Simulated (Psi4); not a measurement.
Intended: C$_{3}$H$_{9}$In, charge -1, doublet, geometry from GFN2-xTB (such geometries of metal compounds can be far from the true shape) (a state made from the parent by changing its charge; the spin is typed, not shown lowest) (all electrons, no relativity) (a gas-phase anion, which may not be bound at this level), M06-L/3-21G in Psi4.

Psi4 was given this input:
```
memory 2 GB

molecule mol {
-1 2
  In    0.228952   -0.168076   -0.263510
  C    -1.809265   -1.275793    0.168211
  H    -2.459644   -1.350565   -0.709337
  H    -2.339481   -0.683076    0.919926
  H    -1.686030   -2.285571    0.572841
  C    -0.482777    2.024802   -0.758903
  H     0.337781    2.743988   -0.848484
  H    -1.112623    2.347803    0.075698
  H    -1.084038    2.096708   -1.670979
  C     1.164694    0.078097    1.888590
  H     2.060551    0.707246    1.905510
  H     1.420745   -0.871217    2.370051
  H     0.408171    0.567788    2.509391
}

set basis 3-21g
set reference uks
set scf_type pk
set maxiter 2

energy('m06-l')
print_variables()
```

What the program printed (banner, timings and long lists left out):

```
    Irrep   Nso     Nmo
   -------------------------
     A         78      78
   -------------------------
    Total      78      78
   -------------------------

  ==> Iterations <==

                        Total Energy        Delta E     RMS |[F,P]|

   @UKS iter SAD: -5831.65757461256180   -5.83166e+03   0.00000e+00
   @UKS iter   1: -5835.76251480584142   -4.10494e+00   1.42823e-02 DIIS/ADIIS
   @UKS iter   2: -5835.79282135837821   -3.03066e-02   1.34635e-02 DIIS/ADIIS

PsiException: Could not converge SCF iterations in 2 iterations.

  Failed to converge.

Traceback (most recent call last):
  File "psi4", line 375, in <module>
  File "<string>", line 36, in <module>
  File "site-packages/psi4/driver/driver.py", line 533, in energy
  File "site-packages/psi4/driver/procrouting/proc.py", line 2760, in run_scf
  File "site-packages/psi4/driver/procrouting/proc.py", line 2047, in scf_helper
  File "site-packages/psi4/driver/procrouting/scf_proc/scf_iterator.py", line 93, in scf_compute_energy
  File "site-packages/psi4/driver/procrouting/scf_proc/scf_iterator.py", line 86, in scf_compute_energy
  File "site-packages/psi4/driver/procrouting/scf_proc/scf_iterator.py", line 609, in scf_iterate

psi4.driver.p4util.exceptions.SCFConvergenceError: Could not converge SCF iterations in 2 iterations.

Printing out the relevant lines from the Psithon --> Python processed input file:
    core.IO.set_default_namespace("mol")
    core.set_global_option("BASIS", "3-21g")
    core.set_global_option("REFERENCE", "uks")
    core.set_global_option("SCF_TYPE", "pk")
    core.set_global_option("MAXITER", 2)
--> energy('m06-l')
    print_variables()

!-----------------------------------------------------!
!                                                     !
!  Could not converge SCF iterations in 2 iterations. !
!                                                     !
!-----------------------------------------------------!
```

**Question.** Why isn't this the intended calculation, and what should change?

**Answer.** maxiter is too small. The run doesn't converge: `Could not converge SCF iterations in 2 iterations.`. Mend: leave the default.
```diff
 set scf_type pk
-set maxiter 2
```
The mended run converges to -5836.49310 Eh.
